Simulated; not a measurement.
Reaction (redistribution): `F[SiH](Cl)[O][GeH3]` + `C[SiH2]O` → `C[SiH](F)Cl` + `O[SiH2][O][GeH3]`

Program: an electronic-structure code. Geometries: PBE0-D4/def2-TZVP. ΔE: electronic, gas phase. CBS: MP2 limit from def2 TZ/QZ plus the TZ coupled-cluster correction, frozen cores. This one scheme is used for every species. Functionals use def2-TZVPP. HSE06 is defined as in plane-wave codes. For Ge outer-core shells are correlated without core-valence functions, which leaves a few kJ/mol of doubt a bond. Scalar relativity is left out up to krypton. Each species was taken in one conformer, which may not be the lowest.

(1) Is it downhill or uphill in electronic energy at CCSD(T)/CBS, and by how much? (Estimate.)

(2) What do these levels give: LDA (SPW92), BLYP-D4, r2SCANh-D4, B2PLYP, PBE, r2SCANh, r2SCAN0, HSE06, CCSD(T)/def2-SVP, MP2/def2-QZVPP, HF/CBS(def2), CCSD/CBS(def2)? (Best estimate.)

Largest T1 diagnostic among the species: 0.012.

Results:

(1) The calculation gave: Nearly level: ΔE = +1.4 kJ/mol.

(2) The program gave: LDA (SPW92) 0.3, BLYP-D4 1.2, r2SCANh-D4 1.5, B2PLYP 0.5, PBE -0.4, r2SCANh 1.3, r2SCAN0 1.5, HSE06 0.5, CCSD(T)/def2-SVP 1.6, MP2/def2-QZVPP 1.1, HF/CBS(def2) 2.5, CCSD/CBS(def2) 1.6 kJ/mol.

Leaving LDA and LC-ωPBE aside and taking each functional with its dispersion term where it has one, the values, not all of them listed here, spread over 2.1 kJ/mol, from B2PLYP to BHLYP-D4.

Wall times of runs on species here (8 to 10 atoms): BLYP-D4/def2-TZVPP single point (4 runs), 1.4 to 4.5 s each; PBE0-D4/def2-TZVP vibrational analysis (4 runs), 85 s to 2.3 min each. They ran on 2 to 4 threads of Arm Neoverse V2 or Intel Xeon Platinum 8375C (where recorded). Some hosts were shared, so the times are rough. The program was a development build.
